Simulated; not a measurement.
Reaction (redistribution): `BN[SiH2]C` + `BCOC` → `B[SiH2]C` + `BNCOC`

Gas-phase electronic energies from the program, PBE0-D4/def2-TZVP geometries. CBS: MP2 limit from def2 TZ/QZ plus the TZ coupled-cluster correction, frozen cores. This one scheme is used for every species. Each species was taken in one conformer, which may not be the lowest.

```json
{"species": "`BN[SiH2]C`", "CCSD(T)/CBS(def2) energy (Eh)": "-411.50828"}
{"species": "`BCOC`", "CCSD(T)/CBS(def2) energy (Eh)": "-180.23463"}
{"species": "`B[SiH2]C`", "CCSD(T)/CBS(def2) energy (Eh)": "-356.10068"}
{"species": "`BNCOC`", "CCSD(T)/CBS(def2) energy (Eh)": "-235.59824"}
```

Question: Work out ΔE.

Answer: ΔE = (-356.10068) + (-235.59824) − (-411.50828) − (-180.23463) = 0.04399 Eh = +27.6 kcal/mol.

Largest T1 diagnostic among the species: 0.012.

From PBE to PBE0 (25 % exact exchange), in def2-TZVPP and without D4, ΔE moves by +0.9 kcal/mol.

Wall-clock times of runs on species here: PBE0-D4/def2-TZVP vibrational analysis (3 runs), 82 s to 3.8 min each. They ran on 2 threads of Arm Neoverse V1 or Arm Neoverse V2 (where recorded). Some shared hosts; development build.
